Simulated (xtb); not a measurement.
Ge$_{2}$, triplet, from a rough starting geometry.

Input for xtb:
```
$ xtb mol.xyz --gfn 2 --uhf 2 --opt vtight --json

# file mol.xyz
2

Ge     0.07836523    -0.04289843    -1.16644105
Ge    -0.03951474     0.04982481     1.14801997
```

Q: Predict the total energy at the end of the optimisation from GFN2-xTB run with xtb.

A: -3.7774 Eh
